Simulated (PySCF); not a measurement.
Nuclear quadrupole coupling in `C=Nc1ccccn1`

Compound: C6H6N2.
Structure used (PBE0-D3(BJ)/def2-SVP), in Å, numbered top down from 1:
```
atom  x, y, z in Å
C1     2.932    0.373   -0.103
N2     2.084   -0.403   -0.642
C3     0.725   -0.254   -0.306
C4    -0.145   -1.278   -0.699
C5    -1.494   -1.165   -0.384
C6    -1.930   -0.032    0.299
C7    -0.984    0.937    0.636
N8     0.305    0.831    0.345
H9     2.650    1.152    0.626
H10    3.990    0.266   -0.377
H11    0.263   -2.133   -1.240
H12   -2.198   -1.949   -0.673
H13   -2.981    0.106    0.563
H14   -1.292    1.846    1.167
```

Field gradients from the PBE0/pcSseg-1 density (PySCF, non-relativistic), principal values in atomic units, ordered |Vxx| ≤ |Vyy| ≤ |Vzz|:

```tsv
atom	Vxx	Vyy	Vzz
N2	0.3715	0.7677	-1.1392
N8	0.3891	0.6955	-1.0847
```

Question: Find the asymmetry η = (Vxx − Vyy)/Vzz and the couplings χ = eQV/h (234.96 MHz × Q in barn × V in au), with Q(14N) = 0.02044 b.

Answer: 
```tsv
atom	environment	nucleus	η	χzz (MHz)	χxx (MHz)	χyy (MHz)
N2	imine nitrogen	14N	0.35	-5.47	1.78	3.69
N8	pyridine-type nitrogen	14N	0.28	-5.21	1.87	3.34
```

Question: What is Vzz at N2 in SI units (1 au = 9.71736 × 10²¹ V/m²)?

Answer: -1.1392 au = -11.070 × 10²¹ V/m².

Were the hydrogens deuterons (Q(2H) = 0.00286 b), χzz would run from 184 kHz (H9) to 205 kHz (H13 and H11).

The structure is a single PBE0-D3(BJ)/def2-SVP conformer in the gas phase; no vibrational or solvent corrections. The basis is small and wasn't made for field gradients, so the couplings can be 20 % off.

The run behind these numbers computed NMR shieldings as well. Time: 16 s. Hardware: Arm Neoverse V2, one thread, on a shared host.
